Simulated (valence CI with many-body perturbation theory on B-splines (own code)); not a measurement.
# Pa84+ in brief

Method: relativistic CI+MBPT: five valence electrons over a frozen Dirac-Fock core [He], a basis of 11 s, 11 p, 10 d, 8 f, 5 g, 2 h functions for each j, with the one-electron correlation potential Σ1 (screened to all orders), the two-electron term Σ2, the three-electron term Σ3, Breit, model QED; selected single and double excitations, second order for the rest, scaled by the run's own slope (own B-spline code, finite nucleus).

The last digits are not significant, and no measured levels were compared; by estimate large intervals hold to a few tenths of a per cent, small ones and those within an open d or f shell to about a per cent. Among the levels kept, up to 7300 cm⁻¹ of a level comes from second order outside the variational space, and about a tenth of that is noise between levels of different J, which matters for small intervals.

Levels are named by their leading jj configuration (3d3/2^4 stands for four electrons in 3d with j = 3/2), which in mixed levels can hold well under half, so a name can repeat and another be missing.

Rates and lifetimes use the calculated energies. Strong lines usually hold to 10 to 20 %, long lifetimes can be off by a factor of two.

Task: What is the ground level?

Result: (2s^2 2p1/2^2 2p3/2) J=3/2, composition 49 % 2s2 2p3 2P° + 28 % 2s2 2p3 2D° + 23 % 2s2 2p3 4S°, g = 1.285.

Task: Where does the other parity begin?

Result: At (2s 2p1/2^2 2p3/2^2) J=5/2, 4226 eV.

Task: Among levels below 23011 eV, which E1 lines absorb most strongly from the ground level?

Result: to (2s^2 2p1/2^2 3d5/2) J=5/2 at 0.08335 nm, f = 0.544; to (2s^2 2p1/2 2p3/2 3d3/2) J=5/2 at 0.06736 nm, f = 0.469; to (2s^2 2p1/2 2p3/2 3d3/2) J=3/2 at 0.06734 nm, f = 0.278.

Task: Name the longest-lived excited levels whose lifetime is computed, and their main decay.

Result: (2s^2 2p1/2 2p3/2^2) J=5/2 at 3757 eV lives 12.2 ps, mostly by M1 to (2s^2 2p1/2^2 2p3/2) J=3/2; (2s^2 2p1/2 2p3/2^2) J=1/2 at 3833 eV lives 4.10 ps, mostly by M1 to (2s^2 2p1/2^2 2p3/2) J=3/2; (2s^2 2p1/2 2p3/2^2) J=3/2 at 3736 eV lives 2.19 ps, mostly by M1 to (2s^2 2p1/2^2 2p3/2) J=3/2.

Task: How well does LS coupling describe the low levels?

Result: Among the lowest 20 levels the leading LS term, summed over configurations, holds 64 % on average. For single configurations the figures are 64 % in LS and 100 % in jj coupling. Terms mix most in the J = 3/2 level at 14487 eV, where the leading one holds 36 %.

Run time: the run behind this took 2.3 min (wall time) on one thread of Arm Neoverse V1. The host was shared, so the time is rough.
